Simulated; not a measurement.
Fl, configuration [Rn] 5f14 6d10 7s2 7p2 (a chosen configuration; the ground configuration is not known).

Method: Dirac Kohn-Sham, B86b exchange with PBE correlation, spin-unpolarised, spherical densities, finite nucleus; open shells fill j = l - 1/2 first; Fermi nuclear charge, rms radius 6.1 fm (estimated from 0.836 A^(1/3) + 0.57 fm); computed with a radial shooting solver on a logarithmic mesh with Libxc functionals.

Energy parts (Ry):
total: -99497.9731
kinetic: 145050.2296
electron-nucleus: -278333.8831
Hartree: 35250.5884
exchange-correlation: -1464.9080

Orbitals (lengths in bohr, moments of r in powers of bohr; r(90%) holds 90 % of the orbital's charge):
[
 {"orbital": "1s1/2", "occ.": "2", "eigenvalue (Ry)": "-14768.17", "r(90%)": "0.0182"},
 {"orbital": "2s1/2", "occ.": "2", "eigenvalue (Ry)": "-3026.994", "r(90%)": "0.0631"},
 {"orbital": "2p1/2", "occ.": "2", "eigenvalue (Ry)": "-2957.074", "r(90%)": "0.0528"},
 {"orbital": "2p3/2", "occ.": "4", "eigenvalue (Ry)": "-2073.986", "r(90%)": "0.0713"},
 {"orbital": "3s1/2", "occ.": "2", "eigenvalue (Ry)": "-814.2663", "r(90%)": "0.154"},
 {"orbital": "3p1/2", "occ.": "2", "eigenvalue (Ry)": "-778.3803", "r(90%)": "0.146"},
 {"orbital": "3p3/2", "occ.": "4", "eigenvalue (Ry)": "-564.2388", "r(90%)": "0.180"},
 {"orbital": "3d3/2", "occ.": "4", "eigenvalue (Ry)": "-506.4221", "r(90%)": "0.159"},
 {"orbital": "3d5/2", "occ.": "6", "eigenvalue (Ry)": "-470.7116", "r(90%)": "0.167"},
 {"orbital": "4s1/2", "occ.": "2", "eigenvalue (Ry)": "-234.5245", "r(90%)": "0.319"},
 {"orbital": "4p1/2", "occ.": "2", "eigenvalue (Ry)": "-216.5724", "r(90%)": "0.316"},
 {"orbital": "4p3/2", "occ.": "4", "eigenvalue (Ry)": "-155.2178", "r(90%)": "0.377"},
 {"orbital": "4d3/2", "occ.": "4", "eigenvalue (Ry)": "-126.9844", "r(90%)": "0.373"},
 {"orbital": "4d5/2", "occ.": "6", "eigenvalue (Ry)": "-117.2785", "r(90%)": "0.389"},
 {"orbital": "4f5/2", "occ.": "6", "eigenvalue (Ry)": "-80.28217", "r(90%)": "0.370"},
 {"orbital": "4f7/2", "occ.": "8", "eigenvalue (Ry)": "-77.41023", "r(90%)": "0.377"},
 {"orbital": "5s1/2", "occ.": "2", "eigenvalue (Ry)": "-61.78921", "r(90%)": "0.616"},
 {"orbital": "5p1/2", "occ.": "2", "eigenvalue (Ry)": "-53.63291", "r(90%)": "0.629"},
 {"orbital": "5p3/2", "occ.": "4", "eigenvalue (Ry)": "-35.86089", "r(90%)": "0.750"},
 {"orbital": "5d3/2", "occ.": "4", "eigenvalue (Ry)": "-23.90009", "r(90%)": "0.803"},
 {"orbital": "5d5/2", "occ.": "6", "eigenvalue (Ry)": "-21.41608", "r(90%)": "0.840"},
 {"orbital": "6s1/2", "occ.": "2", "eigenvalue (Ry)": "-11.60882", "r(90%)": "1.24"},
 {"orbital": "6p1/2", "occ.": "2", "eigenvalue (Ry)": "-8.58535", "r(90%)": "1.33"},
 {"orbital": "5f5/2", "occ.": "6", "eigenvalue (Ry)": "-7.23236", "r(90%)": "0.999"},
 {"orbital": "5f7/2", "occ.": "8", "eigenvalue (Ry)": "-6.69072", "r(90%)": "1.02"},
 {"orbital": "6p3/2", "occ.": "4", "eigenvalue (Ry)": "-4.72564", "r(90%)": "1.66"},
 {"orbital": "6d3/2", "occ.": "4", "eigenvalue (Ry)": "-1.25333", "r(90%)": "2.23"},
 {"orbital": "7s1/2", "occ.": "2", "eigenvalue (Ry)": "-0.97017", "r(90%)": "3.23"},
 {"orbital": "6d5/2", "occ.": "6", "eigenvalue (Ry)": "-0.94046", "r(90%)": "2.43"},
 {"orbital": "7p1/2", "occ.": "2", "eigenvalue (Ry)": "-0.36262", "r(90%)": "4.28"},
 {"orbital": "7p3/2", "occ.": "0", "eigenvalue (Ry)": "-0.10305", "r(90%)": "6.96"}
]

The highest occupied level is 7p1/2 at -4.934 eV. The electron density at the nucleus is 4.197e+07 e/bohr^3. The density falls to 0.001 e/bohr^3 at r = 4.46 bohr. Summed over all electrons, <r^2> = 83.68 bohr^2, which gives a Langevin (diamagnetic) susceptibility term of -66.3 x 10^-6 cm^3/mol.

The calculation behind this took 0.21 s of wall time on one thread of Arm Neoverse V2. The host was shared with other jobs.
